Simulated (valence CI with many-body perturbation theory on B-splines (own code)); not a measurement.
Values are calculated unless marked as measured or tabulated.
From CI to CI+MBPT in Ra LXXXIV

Method: configuration interaction combined with many-body perturbation theory (CI+MBPT): three valence electrons over a frozen Dirac-Fock core [He], a basis of 11 s, 11 p, 9 d, 7 f, 5 g, 2 h, 1 i functions for each j, with the one-electron correlation potential Σ1, the two-electron term Σ2, the three-electron term Σ3, Breit, model QED; selected CI, second order for the rest (own B-spline code, finite nucleus).

The last digits are not significant, and no measured levels were compared; by estimate large intervals hold to a few tenths of a per cent, small ones and those within an open d or f shell to about a per cent.

Each rung adds one term. CI alone is the Dirac-Coulomb CI over the frozen core; QED comes last and gives the full result, which names the levels. Energies are above (2s^2 2p1/2) J=1/2 on the same rung, in × 10³ cm⁻¹.

Levels are named by their leading jj configuration (3d3/2^4 stands for four electrons in 3d with j = 3/2), which in mixed levels can hold well under half, so a name can repeat and another be missing. Letters in brackets count levels of one name in rising energy.

```csv
Level,CI alone,+ Σ1,+ Σ2,+ Σ3,+ Breit,Full
(2s 2p1/2^2) J=1/2,2978.6,2974.7,2972.6,2972.4,3279.4,3002.7
(2s^2 2p3/2) J=3/2,26868,26871,26871,26871,26538,26554
(2s 2p1/2 2p3/2) J=3/2 [a],29005,29004,29004,29004,28945,28688
(2s 2p1/2 2p3/2) J=5/2,29511,29510,29509,29508,29293,29036
(2s 2p1/2 2p3/2) J=1/2,30131,30130,30127,30126,30076,29818
(2s 2p1/2 2p3/2) J=3/2 [b],30215,30214,30211,30210,30080,29822
(2p1/2^2 2p3/2) J=3/2,33236,33231,33226,33225,33427,32898
(2s 2p3/2^2) J=5/2,56102,56104,56103,56102,55624,55387
(2s 2p3/2^2) J=1/2,57076,57079,57077,57077,56753,56516
(2s 2p3/2^2) J=3/2,57177,57179,57176,57175,56758,56520
(2p1/2 2p3/2^2) J=3/2,59592,59590,59586,59585,59442,58926
(2p1/2 2p3/2^2) J=5/2,59907,59906,59902,59901,59614,59098
(2p1/2 2p3/2^2) J=1/2,60333,60332,60328,60327,60229,59714
(2p3/2^3) J=3/2,86896,86897,86894,86894,86422,85925
(2s^2 3s) J=1/2,130507,130512,130512,130511,130083,130137
(2s^2 3p1/2) J=1/2,131480,131484,131483,131482,131130,131100
(2s 2p1/2 3s) J=1/2 [a],132541,132542,132542,132541,132368,132152
(2s 2p1/2 3s) J=3/2,132887,132888,132887,132886,132633,132415
(2s 2p1/2 3s) J=1/2 [b],133191,133193,133192,133191,132978,132760
(2s 2p1/2 3p1/2) J=1/2 [a],133358,133359,133358,133357,133261,132961
(2s 2p1/2 3p1/2) J=3/2,133715,133716,133714,133713,133521,133222
(2s 2p1/2 3p1/2) J=1/2 [b],134164,134164,134162,134161,134041,133742
(2p1/2^2 3s) J=1/2,136062,136059,136056,136055,136176,135687
(2p1/2^2 3p1/2) J=1/2,136814,136811,136807,136806,136997,136427
(2s^2 3p3/2) J=3/2,139405,139410,139409,139408,138959,138938
(2s^2 3d3/2) J=3/2,140021,140026,140026,140025,139540,139506
(2s 2p1/2 3p3/2) J=3/2 [a],141421,141422,141421,141420,141235,140942
(2s 2p1/2 3p3/2) J=5/2,141770,141772,141770,141770,141425,141202
(2s 2p1/2 3p3/2) J=3/2 [b],141837,141838,141836,141835,141577,141284
(2s 2p1/2 3p3/2) J=1/2,141854,141856,141854,141853,141609,141315
(2s 2p1/2 3d3/2) J=3/2 [a],141906,141907,141907,141906,141709,141403
```

(1) How does the ionisation energy move along the ladder, and which term matters most?

Results:

(1) CI alone 28425, + Σ1 28425, + Σ2 28425, + Σ3 28425, + Breit 28363, + QED 28359 eV. The largest step is Breit, -62 eV. NIST lists 28370 ± 190 eV (theoretical).

Run time: the run behind this took 1.8 min on one thread of AMD EPYC 9R14 (Zen 4). The host was shared with other jobs.
